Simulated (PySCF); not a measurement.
Geometries of 4 isomers of C5H8O2, from PBE0-D3(BJ)/def2-SVP geometry optimisation, gas phase in PySCF 2.14.0. One conformer each, no zero-point energy, no frequencies.

**Question.** Which isomer lies lowest at this level?
A.
```xyz
15
angstrom
C     -2.078    1.125   -0.156
C     -1.179    0.139   -0.043
C     -1.517   -1.318   -0.044
C      0.254    0.548    0.093
O      0.654    1.684    0.094
O      1.050   -0.526    0.215
C      2.443   -0.311    0.350
H     -3.145    0.912   -0.258
H     -1.748    2.166   -0.148
H     -2.599   -1.469   -0.156
H     -1.000   -1.843   -0.862
H     -1.187   -1.800    0.889
H      2.768   -0.710    1.322
H      2.958   -0.857   -0.453
H      2.672    0.761    0.288
```
B.
```xyz
15
angstrom
C      2.285    0.117    0.042
C      1.085   -0.205   -0.437
C     -0.208   -0.095    0.328
C     -0.919   -1.442    0.419
C     -1.085    0.910   -0.395
O     -1.747    0.667   -1.370
O     -1.022    2.130    0.152
H      2.407    0.505    1.059
H      3.189    0.004   -0.562
H      0.987   -0.586   -1.461
H      0.007    0.305    1.330
H     -1.187   -1.797   -0.586
H     -1.845   -1.364    1.007
H     -0.265   -2.186    0.896
H     -1.576    2.705   -0.400
```
C.
```xyz
15
angstrom
C      2.736    0.673   -0.293
C      1.896   -0.188   -0.866
C      0.963   -1.075   -0.106
O     -0.400   -0.760   -0.399
C     -0.962    0.207    0.344
C     -2.362    0.507   -0.107
O     -0.405    0.754    1.258
H      2.779    0.789    0.794
H      3.405    1.299   -0.889
H      1.850   -0.269   -1.959
H      1.136   -0.990    0.977
H      1.081   -2.124   -0.414
H     -3.043    0.404    0.750
H     -2.680   -0.152   -0.923
H     -2.410    1.556   -0.435
```
D.
```xyz
15
angstrom
C      3.270    0.331   -0.058
C      1.997    0.694   -0.222
C      0.898   -0.241    0.124
O      1.040   -1.354    0.564
O     -0.296    0.311   -0.118
C     -1.432   -0.499    0.168
C     -2.670    0.289   -0.173
H      4.095    1.001   -0.306
H      3.504   -0.663    0.335
H      1.709    1.674   -0.611
H     -1.361   -1.433   -0.414
H     -1.406   -0.791    1.231
H     -3.569   -0.306    0.039
H     -2.721    1.215    0.419
H     -2.680    0.563   -1.239
```

**Answer.** B. That is 2-methyl-3-butenoic acid (`C=C[C@H](C)C(=O)O`), 5.9 kcal/mol below the next.

```csv
SMILES,atoms numbered as above,E (Eh),relative (kcal/mol),relative (kJ/mol),dipole (D)
C=C[C@H](C)C(=O)O,[CH2:1]=[CH:2][C@H:3]([CH3:4])[C:5](=[O:6])[OH:7],-345.15531,0.0,0.0,1.41
C=C(C)C(=O)OC,[CH2:1]=[C:2]([CH3:3])[C:4](=[O:5])[O:6][CH3:7],-345.14589,5.9,24.7,1.86
C=CC(=O)OCC,[CH2:1]=[CH:2][C:3](=[O:4])[O:5][CH2:6][CH3:7],-345.14564,6.1,25.4,1.62
C=CCOC(C)=O,[CH2:1]=[CH:2][CH2:3][O:4][C:5]([CH3:6])=[O:7],-345.14112,8.9,37.3,1.55
```

As drawn, the lowest has an O–H bond, which the highest lacks.

Time and hardware: 4 timed runs behind this (PBE0-D3(BJ)/def2-SVP geometry optimisation; inputs of 15 atoms) took 18 to 68 s of wall time each, on one thread (processor not recorded).
